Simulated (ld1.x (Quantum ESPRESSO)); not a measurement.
# Building the TM potential for Fr (Z = 87) (PBE, scalar-relativistic).

```json
{"Element": "Fr", "Generator": "ld1.x (Quantum ESPRESSO) 7.5", "Type": "norm-conserving Troullier–Martins (Kleinman–Bylander form)", "Functional": "PBE", "Relativity": "scalar-relativistic", "Frozen core": "[Xe] 4f14 5d10", "Valence charge": "9", "Reference configuration": "6s2 6p6 7s1 7p0", "Partial waves": "6s (bound): rc 2.25 bohr; 6p (bound): rc 2.50 bohr; 6d channel at 0.15 Ry: rc 2.25 bohr", "Local potential": "the d channel", "Core correction": "none"}
```

Occupied shells without a wave of their own: 7s. They enter only through the test configuration that unscreens the potential.

All-electron outer shells of the reference configuration (PBE, scalar-relativistic, ld1.x):

```csv
shell,level (eV),outermost node (bohr),outermost maximum (bohr)
5d,-57.62,0.47,0.90
6s,-28.45,0.88,1.58
6p,-12.21,1.01,1.93
7s,-2.17,2.12,4.58
7p,-0.61,2.81,7.00
```

Problem. Is a potential produced?

Solution. No. ld1.x (Quantum ESPRESSO) 7.5 stopped with "run_pseudo: Errors in PS-KS equation": the pseudo-atom solver did not find the valence states with the expected number of nodes, which is the usual sign of a ghost state. Before that it printed "Warning: n=2, l=0 expected 1 nodes, found 2".

The calculation behind this lasted 0.71 s of wall time on one thread (processor not recorded).
